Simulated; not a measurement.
Consider the formal exchange of groups at a C–C bond: `CCCC(O)CCC` + `[SiH3][AlH][Cl]` → `C[CH2][Al]([SiH3])[Cl]` + `CCCC(C)O`.

Program: an electronic-structure code. Geometries: PBE0-D4/def2-TZVP. ΔE: electronic, gas phase. CCSD(T)/CBS adds triple-zeta CCSD(T) − MP2 to the extrapolated MP2 energy (def2 sets, frozen cores). Each species was taken in one conformer, which may not be the lowest.

| level | ΔE (kcal/mol) |
| --- | --- |
| HF/def2-QZVPP | -7.4 |
| MP2/def2-QZVPP | -8.9 |

(1) What does CCSD(T)/CBS give? (Best estimate.)

Largest T1 diagnostic among the species: 0.011.

Answers

(1) Computed: -8.4 kcal/mol. The listed levels differ from it by 1.0, -0.5 kcal/mol.

CCSD(T)/CBS has its own doubt, a few kJ/mol and more with outer-core shells, so smaller differences from it don't rank the levels.

Wall time of a run on species here: PBE0-D4/def2-TZVP vibrational analysis, 1.9 min. It ran on 2 threads (processor not recorded). Development build of the program.
